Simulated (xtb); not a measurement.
CHO₂, charge +2, doublet, geometry from GFN2-xTB of the parent state (a state made from the parent by changing its charge; the spin is typed, not shown lowest).

The xtb input:
```
$ xtb mol.xyz --gfn 2 --chrg 2 --uhf 1 --json

# file mol.xyz
4

O      1.15623491    -0.01312691     0.00983414
C     -0.02457140     0.19152173     0.00045866
O     -1.11548103    -0.30452915    -0.01059486
H     -0.17860263     1.39211811     0.00333384
```

Problem. What does this run give for the partial charges in atom order, total energy?

Solution. 
```json
{
  "partial_charges_in_atom_order": "O1 0.44, C2 0.41, O3 0.44, H4 0.71",
  "total_energy": "-9.1181 Eh"
}
```
